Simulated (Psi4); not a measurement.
GaI3, singlet, geometry from GFN2-xTB (such geometries of metal compounds can be far from the true shape) (core potentials on I); B3LYP/def2-SVP (Psi4 1.11).

This input is right and runs as meant.

Input for Psi4:
```
memory 2 GB

molecule {
0 1
Ga    0.00000000    0.00000000   -0.00000000
I    -2.05971396   -1.43007518   -0.04666271
I     0.01567297    2.21489414   -1.17631302
I     2.04404099   -0.78481896    1.22297573
}

set {
  basis def2-svp
}

energy('b3lyp')
print_variables()
```

It converges to -2818.20139 Eh.

Edit:
```diff
-I     0.01567297    2.21489414   -1.17631302
+Ix     0.01567297    2.21489414   -1.17631302
```

Q: Predict the outcome of the edited job.

A: The element symbol of atom 3 was typed as Ix. The program stops before any SCF cycle: `qcelemental.exceptions.NotAnElementError: Ix`.

Edit:
```diff
-I     0.01567297    2.21489414   -1.17631302
+I     0.00705284    0.99670236   -0.52934086
```

Q: What does the program do after this edit?

A: Atom 3 was placed far too close to atom 1. The run ends without an error, but with the wrong result: -2813.84295 Eh against -2818.20139 Eh for the correct input (4.36 Eh). Signs: nuclear repulsion 971.76 Eh in place of 718.99 Eh.

Edit:
```diff
   basis def2-svp
+  docc [96, 1]
 }
```

Q: What does the program do after this edit?

A: docc doesn't fit the electrons and irreps. The program stops before any SCF cycle: `Fatal Error: Input DOCC array has the wrong dimensions`.

Edit:
```diff
   basis def2-svp
+  maxiter 3
 }
```

Q: What happens when this is run?

A: maxiter is too small. The run doesn't converge: `Could not converge SCF iterations in 3 iterations.`.
